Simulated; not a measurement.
`F[C](F)(F)[Ge]([Cl])([Cl])[C](F)(F)F`, charge 0, multiplicity 1.

Q: Give a relaxed structure at PBE0-D4/def2-TZVP. (Best estimate.)

A: The calculation gave: 
Cartesian coordinates in Å:
```
F -1.3100 -1.8394 0.5414
C -0.6718 -1.4611 -0.5690
F -1.5760 -0.9584 -1.4131
F -0.1387 -2.5451 -1.1301
Ge 0.7390 -0.0881 -0.1417
Cl 2.1246 -0.9421 1.2135
Cl 1.6898 0.4875 -1.9446
C -0.0677 1.5493 0.7106
F 0.8643 2.4585 0.9912
F -0.6904 1.2282 1.8474
F -0.9631 2.1106 -0.1056
```
Point group C2v.
This is one stationary point; other conformers may exist.

Wall-clock time of a run on this molecule: PBE0-D4/def2-TZVP vibrational analysis, 80 s. It ran on one NVIDIA H100 GPU, with 4 threads of AMD EPYC 7R13. Shared host and GPU; development build.
